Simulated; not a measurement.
Values are calculated unless marked as measured or tabulated.
Valence configurations of the radon ion Rn+. Code: a radial shooting solver on a logarithmic mesh with Libxc functionals. Model: Dirac Kohn-Sham, PBEsol, spin-unpolarised, spherical densities, point nucleus; open shells fill j = l - 1/2 first. Energies are relative to [Hg] 6p5; eigenvalues in eV.

| valence | E (eV) | e(4f5/2) | e(4f7/2) | e(5d3/2) | e(5d5/2) | e(6p1/2) |
|---|---|---|---|---|---|---|
| [Hg] 6p5 | 0.000 | -228.76 | -221.72 | -57.679 | -53.246 | -18.741 |
| [Xe] 4f14 5d10 6s1 6p6 | 15.900 | -230.77 | -223.73 | -59.502 | -55.045 | -19.679 |
| [Xe] 4f14 5d9.5 6s1.5 6p6 | 27.867 | -233.32 | -226.27 | -61.185 | -56.664 | -20.057 |
| [Xe] 4f14 5d9 6s2 6p6 | 40.358 | -235.89 | -228.84 | -62.875 | -58.289 | -20.434 |
| [Xe] 4f13.5 5d10 6s2 6p5.5 | 106.10 | -240.09 | -232.95 | -61.491 | -56.874 | -19.684 |

NIST lists [Hg] 6p5 as the ground configuration; this level of theory agrees among the configurations tried. The energies are those of spherical spin-averaged densities, not of single terms.

Timing: 5 timed runs behind this took 0.19 s of wall time each, on one thread (processor not recorded).
